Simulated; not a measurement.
Values are calculated unless marked as measured or tabulated.
All-electron atom: Md4+ in [Hg] 5f11 6p5.75 7p0.25 (fractional occupations, a model configuration). Level of theory: Dirac Kohn-Sham, PBE, spin-unpolarised, spherical densities, finite nucleus; open shells are shared between the two j in proportion to 2j + 1; Fermi nuclear charge, rms radius 5.89 fm (estimated from 0.836 A^(1/3) + 0.57 fm) (a radial shooting solver on a logarithmic mesh with Libxc functionals).

Normalised radial functions P(r) = r R(r) (large component), r in bohr:

```
   r/bohr * 6p3/2, o 7p1/2, + 7p3/2 (the largest magnitude, 0.911, reaches the edge; | marks zero, & curves that meet)
 0.001286                             &
 0.002061                             &
 0.003305                             &o
 0.005341                             +&
 0.008563                             |+&
  0.01373                             | & *
  0.02219                             | +o *
  0.03557                             |o+  *
  0.05702                           o &
  0.09215                      *   &  |
   0.1477                            &| o
   0.2369                             |   o+    *
   0.3828                        &  + |
   0.6137                *       +  o |
   0.9838                             |       +  o     *
     1.59                            o|    +                     *
    2.549         o   +               |         *
    4.086             +  o            |*
    6.604                          +o *
    10.59                             &
```

6p3/2: eigenvalue -65.733 eV, 4 radial nodes at r = 0.0554, 0.155, 0.349, 0.771 bohr, <r> = 1.54 bohr, 90 % of the charge inside 2.20 bohr. 7p1/2: eigenvalue -28.983 eV, 5 radial nodes at r = 0.0442, 0.132, 0.303, 0.655, 1.55 bohr, <r> = 3.03 bohr, 90 % of the charge inside 4.26 bohr. 7p3/2: eigenvalue -25.517 eV, 5 radial nodes at r = 0.0554, 0.154, 0.347, 0.751, 1.81 bohr, <r> = 3.41 bohr, 90 % of the charge inside 4.78 bohr.

Cost: the run behind this took 0.28 s on one thread (processor not recorded).
